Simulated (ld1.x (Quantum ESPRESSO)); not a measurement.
**Logarithmic derivatives: Tm (Z = 69), PAW**

- Element: thulium
- Generator: ld1.x (Quantum ESPRESSO) 7.5
- Type: PAW
- Functional: LDA (PZ)
- Relativity: fully relativistic
- Frozen core: [Kr] 4d10
- Valence charge: 23
- Reference configuration: 4f13 5s2 5p6 5d0 6s1.5 6p0 (charge +0.5)
- Partial waves: 5s (bound): rcut 1.60, rcutus 2.15 bohr; 6s (bound): rcut 1.60, rcutus 2.15 bohr; 5p (bound): rcut 2.25, rcutus 2.50 bohr; 6p (bound, empty): rcut 2.25, rcutus 2.50 bohr; 5d (bound, empty): rcut 3.15, rcutus 3.45 bohr; 5d channel at 3.3 Ry: rcut 3.15, rcutus 3.45 bohr; 4f (bound): rcut 0.85, rcutus 1.10 bohr; 4f channel at 1.15 Ry: rcut 0.85, rcutus 1.10 bohr
- Local potential: all-electron potential smoothed inside 3.40 bohr (lloc = -2)
- Core correction: Bessel-smoothed model core inside 0.85 bohr
- Augmentation charge: BG, radius 0.75 bohr

Open shells are filled in proportion to 2j + 1 (rel_dist='average').

The phase is arctan(r·u′/u) with u = r·R(r), unwrapped; energies in Ry, scanned from -6 to 5 Ry. A pole is an energy at which the radial function vanishes at the test radius. The pseudo phase is shifted by a multiple of π to meet the all-electron one at the reference energy, and phase errors are pseudo minus all-electron; the curves can meet again beyond the range given. Levels narrower than the energy grid can be missing from the lists of poles.

**Question.** For each channel, where are the poles, and over which energies does the pseudopotential scatter like the atom?

**Answer.**

```csv
channel,radius (bohr),reference energy (Ry),"poles, all-electron","poles, pseudo",unbroken range about the reference energy with phases within 0.05 rad,phase error 1 Ry above the reference energy (rad)
p3/2,3.75,-0.24,"-2.09, 1.28","-2.09, 1.29",below 2.8,+0.001
d3/2,3.75,-0.29,"-0.00, 2.83","0.17, 2.91",-0.3 to -0.1,+0.331
d5/2,3.75,-0.27,"0.04, 2.89","0.23, 2.98",-0.3 to -0.1,+0.309
f7/2,3.75,-0.44,"-0.43, 1.96","-0.43, 1.97",below 3.0,+0.003
```

The ghost test of this file was not conclusive.

Phases in the p3/2 channel:

```tsv
E (Ry)	all-electron	pseudo
-6.00	1.456	1.456
-5.48	1.450	1.450
-4.96	1.443	1.443
-4.44	1.435	1.435
-3.92	1.424	1.424
-3.40	1.411	1.411
-2.88	1.391	1.391
-2.36	1.350	1.350
-1.84	-1.771	-1.771
-1.32	-1.842	-1.842
-0.80	-1.966	-1.966
-0.28	-2.444	-2.444
0.24	-4.171	-4.170
0.76	-4.585	-4.584
1.28	-4.712	-4.710
1.80	-4.794	-4.790
2.32	-4.889	-4.878
2.84	-5.104	-5.051
3.36	-6.485	-5.957
3.88	-7.543	-7.441
4.40	-7.715	-7.678
4.92	-7.785	-7.762
```

The calculation behind this took 3.2 s of wall time on one thread (processor not recorded).
